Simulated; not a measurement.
Consider the substitution at a C–B bond: `CB(C)CO` + `COB(O)Cl` → `COB(Cl)OC` + `CBCO`.

Isolated molecules relaxed with PBE0-D4/def2-TZVP; ΔE leaves out vibrations. CCSD(T)/CBS adds triple-zeta CCSD(T) − MP2 to the extrapolated MP2 energy (def2 sets, frozen cores). This one scheme is used for every species. Each species was taken in one conformer, which may not be the lowest.

`CB(C)CO`:

Z-matrix (Å, degrees):
```
C
B 1 1.568
H 1 1.096 2 111.1
H 1 1.099 2 109.5 3 116.0
H 1 1.091 2 114.7 3 -123.6
C 2 1.565 1 121.4 3 129.4
C 2 1.566 1 120.1 3 -51.5
H 6 1.096 2 110.8 1 51.3
H 6 1.092 2 115.2 1 175.2
H 6 1.098 2 108.7 1 -63.5
O 7 1.417 2 119.1 1 4.5
H 7 1.107 2 107.1 1 -121.6
H 7 1.100 2 108.1 1 127.1
H 11 0.959 7 108.3 2 -27.6
```

`COB(O)Cl`:

```xyz
9

C     0.181   -1.352   -0.079
O     0.345   -0.002   -0.469
B    -0.226    1.036    0.179
O    -0.028    2.304   -0.247
Cl   -1.253    0.803    1.601
H     0.754   -1.961   -0.777
H    -0.870   -1.646   -0.119
H     0.554   -1.515    0.934
H     0.541    2.332   -1.022
```

`COB(Cl)OC`:

Cartesian coordinates in Å:
```
C -1.710 1.104 0.345
O -0.448 0.497 0.156
B -0.288 -0.782 -0.248
Cl -1.674 -1.835 -0.582
O 0.940 -1.309 -0.412
C 2.091 -0.521 -0.160
H -2.289 1.104 -0.581
H -1.531 2.132 0.660
H -2.283 0.584 1.116
H 2.960 -1.144 -0.367
H 2.113 0.359 -0.807
H 2.119 -0.190 0.880
```

`CBCO`:

Z-matrix (Å, degrees):
```
C
B 1 1.556
H 1 1.097 2 109.8
H 1 1.092 2 115.2 3 122.9
H 1 1.097 2 109.6 3 -114.4
C 2 1.553 1 122.1 3 -123.2
H 2 1.207 1 119.1 3 56.9
O 6 1.414 2 118.7 1 -179.9
H 6 1.104 2 107.4 1 -55.3
H 6 1.104 2 107.4 1 55.6
H 8 0.959 6 107.8 2 0.1
```

| level | ΔE (kJ/mol) |
| --- | --- |
| HF/def2-TZVPP | 85.9 |
| MP2/CBS(def2) | 109.2 |

Task: What does CCSD(T)/CBS give? (Best estimate.)

Result: Computed: +103.3 kJ/mol. The listed levels differ from it by -17.4, 5.9 kJ/mol.

Largest T1 diagnostic among the species: 0.012.

In def2-TZVPP, CCSD(T) changes the Hartree–Fock value by +16.0 kJ/mol (the triples alone add +1.1 kJ/mol) and MP2 changes it by +21.9 kJ/mol.

CCSD(T)/CBS has its own doubt, a few kJ/mol and more with outer-core shells, so smaller differences from it don't rank the levels.

Wall-clock times of runs on species here (9 to 14 atoms): PBE0-D4/def2-TZVPP single point (4 runs), 3.1 to 4.8 s each on 2 to 4 threads; PBE0-D4/def2-TZVP relaxation (4 runs), 18 s to 3.1 min each on 2 to 4 threads, plus one NVIDIA H100 GPU for one of the runs; PBE0-D4/def2-TZVP vibrational analysis (2 runs), 2 to 3.7 min each on 2 to 4 threads; CCSD(T)/def2-TZVPP single point (4 runs), 5.5 s to 6.5 min each on 2 to 4 threads, plus one NVIDIA H100 GPU for one of the runs. They ran on various AMD EPYC and Arm Neoverse processors. The hosts and some GPUs were shared, and the program was a development build.
